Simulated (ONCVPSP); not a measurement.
# Pseudopotential generation for fermium (Fm): ONCV, PBE, scalar-relativistic.

```
Element                 : Fm (Z = 100)
Generator               : ONCVPSP 4.0.1
Type                    : optimised norm-conserving Vanderbilt (ONCV)
Functional              : PBE
Relativity              : scalar-relativistic
Frozen core             : [Xe] 4f14 5d10
Valence charge          : 22
Reference configuration : 5f11.5 6s2 6p6 6d0.5 7s2
Partial waves           : 6s+7s: rc 2.25 bohr, ncon 4, nbas 8, qcut 4.7 1/bohr, 2 projectors; 6p: rc 1.65 bohr, ncon 4, nbas 8, qcut 5.1 1/bohr, 2 projectors, debl 2.7 Ha; 6d: rc 3.50 bohr, ncon 4, nbas 9, qcut 4.1 1/bohr, 2 projectors, debl 1.8 Ha; 5f: rc 1.35 bohr, ncon 3, nbas 8, qcut 14.3 1/bohr, 2 projectors, debl 0.6 Ha
Local potential         : polynomial inside 1.30 bohr (lpopt 5, dvloc0 3 Ha)
Core correction         : polynomial model core, fcfact 0.15
```

* Cutoffs needed: 70 Ha and 80 Ha (the cutoffs (Ha) at which the residual kinetic energy of the hardest occupied pseudo-wave falls to 1 and 0.1 mHa per electron)
* Ghost test: no bound ghost flagged; GHOST(+) flagged for s at 21.3 eV, d at 60.3 eV, p at 187.7 eV
* Configuration tests: 1 of 4 tests not solved or not reliable
* rms error of d²Exc/dni dnj: 3.64 mHa without and 1.49 mHa with the model core

Cost: the ONCVPSP run behind this took 13 s (wall time) on one thread (processor not recorded).
